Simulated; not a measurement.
Input:
A basis named .json is the Basis Set Exchange file of that set.

Input:
```yaml
crystal:
  periodic: [false, false, false]
  atoms:
    - {symbol: In, position_ang: [-0.00000000, -0.00000000, -2.01938987]}
    - {symbol: O, position_ang: [0.00000000, 0.00000000, 0.00000000]}
    - {symbol: In, position_ang: [0.00000000, 0.00000000, 2.01938987]}
basis:
  gaussian:
    orbitals: def2-TZVPP
    fitting: {mean_field: def2-universal-jkfit, correlation: def2-TZVPP-RIFIT.json}
total_charge: 1
magnetization: {spin_polarized: true, initial_magnetization: 1}
correlation: {method: mp2, electrons: outside_noble_gas}
```

### Question
Which total energy does the run end on?

### Answer
-453.45201 Eh (RI-MP2/def2-TZVPP). The basis has 131 functions.
